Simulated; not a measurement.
Values are calculated unless marked as measured or tabulated.
Species: Pa VI. Configuration: [Rn].

Code: a radial shooting solver on a logarithmic mesh with Libxc functionals. Model: Dirac Kohn-Sham, BLYP, spin-unpolarised, spherical densities, finite nucleus; Fermi nuclear charge, rms radius 5.6995 fm.

Energy parts (eV):
part                       energy
total                  -742423.52
kinetic                 902868.64
electron-nucleus      -1905347.90
Hartree                 272798.35
exchange-correlation    -12742.61

Orbitals (lengths in bohr, moments of r in powers of bohr; <r^-3> diverges for s and p1/2):
1s1/2: occ. 2; eigenvalue (eV) -112693.0; <1/r> 120.1; <r^2> 0.0002703
2s1/2: occ. 2; eigenvalue (eV) -21006.35; <1/r> 30.30; <r^2> 0.003988
2p1/2: occ. 2; eigenvalue (eV) -20270.77; <1/r> 30.28; <r^2> 0.002751
2p3/2: occ. 4; eigenvalue (eV) -16645.04; <r^-3> 33960; <1/r> 22.50; <r^2> 0.003917
3s1/2: occ. 2; eigenvalue (eV) -5323.891; <1/r> 11.04; <r^2> 0.02579
3p1/2: occ. 2; eigenvalue (eV) -4985.059; <1/r> 10.96; <r^2> 0.02317
3p3/2: occ. 4; eigenvalue (eV) -4152.207; <r^-3> 8382; <1/r> 8.903; <r^2> 0.02931
3d3/2: occ. 4; eigenvalue (eV) -3605.778; <r^-3> 1490; <1/r> 8.806; <r^2> 0.02203
3d5/2: occ. 6; eigenvalue (eV) -3435.772; <r^-3> 1154; <1/r> 8.386; <r^2> 0.02367
4s1/2: occ. 2; eigenvalue (eV) -1387.212; <1/r> 4.731; <r^2> 0.1200
4p1/2: occ. 2; eigenvalue (eV) -1234.246; <1/r> 4.624; <r^2> 0.1198
4p3/2: occ. 4; eigenvalue (eV) -1018.273; <r^-3> 2196; <1/r> 3.917; <r^2> 0.1476
4d3/2: occ. 4; eigenvalue (eV) -771.9444; <r^-3> 365.1; <1/r> 3.735; <r^2> 0.1476
4d5/2: occ. 6; eigenvalue (eV) -732.0918; <r^-3> 275.2; <1/r> 3.588; <r^2> 0.1565
4f5/2: occ. 6; eigenvalue (eV) -408.7142; <r^-3> 67.31; <1/r> 3.316; <r^2> 0.1517
4f7/2: occ. 8; eigenvalue (eV) -398.4363; <r^-3> 63.08; <1/r> 3.261; <r^2> 0.1562
5s1/2: occ. 2; eigenvalue (eV) -348.0420; <1/r> 2.092; <r^2> 0.5197
5p1/2: occ. 2; eigenvalue (eV) -288.9800; <1/r> 1.982; <r^2> 0.5658
5p3/2: occ. 4; eigenvalue (eV) -238.3482; <r^-3> 513.8; <1/r> 1.724; <r^2> 0.6963
5d3/2: occ. 4; eigenvalue (eV) -151.2094; <r^-3> 70.55; <1/r> 1.505; <r^2> 0.8843
5d5/2: occ. 6; eigenvalue (eV) -143.6324; <r^-3> 52.60; <1/r> 1.452; <r^2> 0.9392
5f5/2: occ. 0; eigenvalue (eV) -53.0461; <r^-3> 6.499; <1/r> 0.9930; <r^2> 2.005
5f7/2: occ. 0; eigenvalue (eV) -52.0981; <r^-3> 6.024; <1/r> 0.9754; <r^2> 2.072
6s1/2: occ. 2; eigenvalue (eV) -95.2044; <1/r> 0.9177; <r^2> 2.354
6p1/2: occ. 2; eigenvalue (eV) -76.9989; <1/r> 0.8303; <r^2> 2.826
6p3/2: occ. 4; eigenvalue (eV) -67.0838; <r^-3> 100.1; <1/r> 0.7335; <r^2> 3.480
7s1/2: occ. 0; eigenvalue (eV) -39.2429; <1/r> 0.4439; <r^2> 9.453

The highest occupied level is 6p3/2 at -67.084 eV. The density falls to 0.001 e/bohr^3 at r = 3.35 bohr. For comparison, the ionisation energy in NIST's Atomic Spectra Database is 72 eV (theoretical). In exact Kohn-Sham theory the highest level is minus the ionisation energy, but local and semilocal functionals leave it too shallow, through self-interaction and a potential that decays too fast; potentials with the right tail come closer. Summed over all electrons, <r^2> = 43.64 bohr^2, which gives a Langevin (diamagnetic) susceptibility term of -34.6 x 10^-6 cm^3/mol. The electron density at the nucleus is 5.725e+06 e/bohr^3.

The calculation behind this took 0.2 s on one thread (processor not recorded).
